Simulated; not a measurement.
Po, 84 electrons, occupied as [Hg] 6p4. All-electron calculation, scalar-relativistic Kohn-Sham, PBEsol, spin-polarised, spherical densities, finite nucleus; open shells are filled with parallel spins first (spin-orbit coupling, left out, can overturn this in heavy ions); Fermi nuclear charge, rms radius 5.5628 fm. Program: a radial shooting solver on a logarithmic mesh with Libxc functionals.

Normalised radial functions P(r) = r R(r), r in bohr:

r,5d up,6s down,6p down
0.002045,0.0001,0.0622,0.0031
0.002381,0.0001,0.0677,0.0040
0.002772,0.0002,0.0731,0.0051
0.003227,0.0003,0.0784,0.0065
0.003757,0.0005,0.0833,0.0083
0.004409,0.0007,0.0877,0.0107
0.005132,0.0010,0.0907,0.0135
0.005975,0.0016,0.0921,0.0171
0.006956,0.0023,0.0913,0.0214
0.008162,0.0035,0.0875,0.0270
0.009502,0.0052,0.0802,0.0334
0.01106,0.0077,0.0688,0.0409
0.01288,0.0114,0.0527,0.0495
0.01499,0.0165,0.0316,0.0591
0.01759,0.0244,0.0041,0.0699
0.02048,0.0349,-0.0261,0.0802
0.02384,0.0493,-0.0587,0.0896
0.02776,0.0688,-0.0908,0.0968
0.03232,0.0944,-0.1184,0.0999
0.03792,0.1288,-0.1372,0.0965
0.04415,0.1690,-0.1396,0.0847
0.05139,0.2155,-0.1220,0.0629
0.05983,0.2658,-0.0817,0.0305
0.06965,0.3145,-0.0204,-0.0109
0.08174,0.3552,0.0587,-0.0596
0.09516,0.3720,0.1327,-0.1027
0.1108,0.3548,0.1858,-0.1323
0.129,0.2918,0.1979,-0.1377
0.1501,0.1770,0.1548,-0.1108
0.1762,0.0053,0.0506,-0.0466
0.2051,-0.1860,-0.0824,0.0383
0.2388,-0.3700,-0.2079,0.1252
0.278,-0.5027,-0.2781,0.1863
0.3236,-0.5414,-0.2555,0.1960
0.3798,-0.4510,-0.1230,0.1369
0.4421,-0.2407,0.0735,0.0231
0.5147,0.0603,0.2745,-0.1171
0.5992,0.3977,0.4058,-0.2416
0.6975,0.7076,0.4112,-0.3084
0.8186,0.9419,0.2624,-0.2863
0.9529,1.0420,0.0061,-0.1741
1.109,1.0204,-0.2955,0.0051
1.291,0.9022,-0.5676,0.2133
1.516,0.7178,-0.7581,0.4186
1.764,0.5283,-0.8210,0.5660
2.054,0.3565,-0.7764,0.6485
2.391,0.2195,-0.6551,0.6631
2.784,0.1224,-0.4977,0.6192
3.267,0.0587,-0.3331,0.5285
3.803,0.0256,-0.2035,0.4202
4.427,0.0097,-0.1106,0.3093
5.154,0.0031,-0.0529,0.2104
6,0.0008,-0.0219,0.1316
7.041,0.0002,-0.0073,0.0726
8.197,0.0000,-0.0021,0.0368
9.543,0.0000,-0.0005,0.0165

5d up: eigenvalue -33.228 eV, 2 radial nodes at r = 0.177, 0.500 bohr, <r> = 1.18 bohr, 90 % of the charge inside 1.76 bohr. 6s down: eigenvalue -16.335 eV, 5 radial nodes at r = 0.0180, 0.0727, 0.187, 0.419, 0.956 bohr, <r> = 2.05 bohr, 90 % of the charge inside 2.98 bohr. 6p down: eigenvalue -4.944 eV, 4 radial nodes at r = 0.0671, 0.192, 0.454, 1.11 bohr, <r> = 2.84 bohr, 90 % of the charge inside 4.31 bohr.

Timing: the calculation behind this took 0.29 s (wall time) on one thread (processor not recorded).
